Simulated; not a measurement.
The potassium ion K+, configuration [Ne] 3s1.5 3p6 4p0.5 (fractional occupations, a model configuration).

Calculated with a radial shooting solver on a logarithmic mesh with Libxc functionals: non-relativistic Kohn-Sham, exchange-only B88, spin-polarised, spherical densities, point nucleus; open shells are filled with parallel spins first.

Energy parts (eV):
part                  energy
total             -16280.818
kinetic            16280.818
electron-nucleus  -38480.809
Hartree             6798.698
exchange            -879.525

Orbitals (lengths in bohr, moments of r in powers of bohr; <r^-3> diverges for s and p1/2; r(max) is where P^2 peaks):
orbital  occ.  eigenvalue (eV)   r(max)  <r^-3>
1s up       1        -3517.701  0.05351       -
1s down     1        -3517.522  0.05351       -
2s up       1        -361.2120   0.3202       -
2s down     1        -361.0202   0.3203       -
2p up       3        -290.8558   0.2632   152.3
2p down     3        -290.6567   0.2632   152.3
3s up       1         -44.7913    1.074       -
3s down   0.5         -43.9616    1.076       -
3p up       3         -28.3156    1.140   15.14
3p down     3         -27.5660    1.144   14.97
4p up     0.5          -5.3349    4.379   1.092

The highest occupied level is 4p up at -5.335 eV. Spin moment in Bohr magnetons: 1. The density falls to 0.001 e/bohr^3 at r = 3.59 bohr. Summed over all electrons, <r^2> = 31.87 bohr^2, which gives a Langevin (diamagnetic) susceptibility term of -25.2 x 10^-6 cm^3/mol. The spin density at the nucleus is 10.68 e/bohr^3 (1s 0.09, 2s 0.02, 3s 10.56), a Fermi contact field of 560 T.

Run on one thread of a shared host, so times are rough (Arm Neoverse N1): 0.16 s of CPU time, 0.16 s wall, 15 iterations on 2546 mesh points.
